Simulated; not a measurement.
Input (wB97M-V/def2-TZVPD):

Input:
```yaml
crystal:
  periodic: [false, false, false]
  atoms:
    - {symbol: C, position_ang: [-2.59850535, 0.14921332, 0.20336652]}
    - {symbol: C, position_ang: [-1.48370442, -0.45916244, 0.96782383]}
    - {symbol: C, position_ang: [-0.44130161, -1.18120059, 0.11131329]}
    - {symbol: S, position_ang: [0.39121401, -0.15713573, -1.14403551]}
    - {symbol: C, position_ang: [1.19670197, 1.11599209, -0.11981925]}
    - {symbol: C, position_ang: [2.24996898, 0.59045408, 0.84460124]}
    - {symbol: H, position_ang: [-2.46558169, 0.42683390, -0.83240280]}
    - {symbol: H, position_ang: [-3.51428695, 0.43240812, 0.70299263]}
    - {symbol: H, position_ang: [-0.97374383, 0.30479275, 1.57607038]}
    - {symbol: H, position_ang: [-1.87568069, -1.17360871, 1.70266940]}
    - {symbol: H, position_ang: [0.30848997, -1.65304724, 0.74690025]}
    - {symbol: H, position_ang: [-0.91625474, -1.97294047, -0.47047259]}
    - {symbol: H, position_ang: [1.64755504, 1.78766558, -0.85212877]}
    - {symbol: H, position_ang: [0.43194070, 1.68999061, 0.40567968]}
    - {symbol: H, position_ang: [1.81122422, -0.06483902, 1.59824292]}
    - {symbol: H, position_ang: [2.73120998, 1.41896530, 1.37035946]}
    - {symbol: H, position_ang: [3.01674626, 0.02617236, 0.31294354]}
basis:
  gaussian:
    orbitals: def2-TZVPD
hamiltonian:
  xc: {name: wB97M-V}
magnetization: {spin_polarized: true, initial_magnetization: 1}
output: {forces: true}
```

Output:

```
Functional definition: wB97M-V
integrals: 0.50 GiB planned
1727 factors; their error is unknown
integrals: 0.54 GiB planned
673 factors; integrals over basis functions are off by at most 2.4e-5 eV
0.55 GiB of the device are held for the grids
2.89 GiB of device memory are held for the factors and their scratch space
mean field: 4.10 GiB planned
mean field evaluation 1: about -16190.4606 eV, gradient 3.7e1 eV
mean field evaluation 2: about -16193.1008 eV, gradient 2.8e1 eV
mean field evaluation 4: about -16196.8665 eV, gradient 1.2e0 eV
mean field evaluation 8: about -16196.8939 eV, gradient 4.1e-2 eV
mean field evaluation 16: about -16196.8550 eV, gradient 8.6e-4 eV
mean field -16196.85500258 eV, -595.2234427222 hartree, gradient 9.0e-5 eV, S^2 0.753517; 0 other end points of the search recorded, 0 dependent functions left out
the calculation of the forces begins
reference -16196.85508387 eV, -595.2234457096 hartree; 29, 28 occupied and 301, 302 virtual orbitals, 1727 factors
Total energy: -16196.85508387 eV, -595.2234457096 hartree
Atom 0 at    -2.598505     0.149213     0.203367 Å, force     0.004257     0.018340    -0.009441 eV/Å
Atom 1 at    -1.483704    -0.459162     0.967824 Å, force     0.064110    -0.036832    -0.001435 eV/Å
Atom 2 at    -0.441302    -1.181201     0.111313 Å, force     0.051105     0.151398    -0.079345 eV/Å
Atom 3 at     0.391214    -0.157136    -1.144036 Å, force    -0.000098     0.037018     0.252692 eV/Å
Atom 4 at     1.196702     1.115992    -0.119819 Å, force    -0.082278    -0.146372    -0.062200 eV/Å
Atom 5 at     2.249969     0.590454     0.844601 Å, force    -0.024737     0.005716    -0.031671 eV/Å
Atom 6 at    -2.465582     0.426834    -0.832403 Å, force     0.002927    -0.011418     0.006210 eV/Å
Atom 7 at    -3.514287     0.432408     0.702993 Å, force     0.029939    -0.013338    -0.009781 eV/Å
Atom 8 at    -0.973744     0.304793     1.576070 Å, force    -0.004617    -0.000377    -0.013130 eV/Å
Atom 9 at    -1.875681    -1.173609     1.702669 Å, force     0.010132     0.020240    -0.027205 eV/Å
Atom 10 at     0.308490    -1.653047     0.746900 Å, force    -0.002270     0.001083    -0.007292 eV/Å
Atom 11 at    -0.916255    -1.972940    -0.470473 Å, force     0.001919     0.003361     0.003945 eV/Å
Atom 12 at     1.647555     1.787666    -0.852129 Å, force    -0.008097    -0.008757     0.011158 eV/Å
Atom 13 at     0.431941     1.689991     0.405680 Å, force     0.000306    -0.002148    -0.009335 eV/Å
Atom 14 at     1.811224    -0.064839     1.598243 Å, force    -0.008600     0.000358    -0.003595 eV/Å
Atom 15 at     2.731210     1.418965     1.370359 Å, force    -0.018754    -0.026847    -0.020429 eV/Å
Atom 16 at     3.016746     0.026172     0.312944 Å, force    -0.015243     0.008576     0.000854 eV/Å
Dipole moment:     0.050294     0.051214     0.376244 e Å
```

It need not be the lowest isomer of its formula.
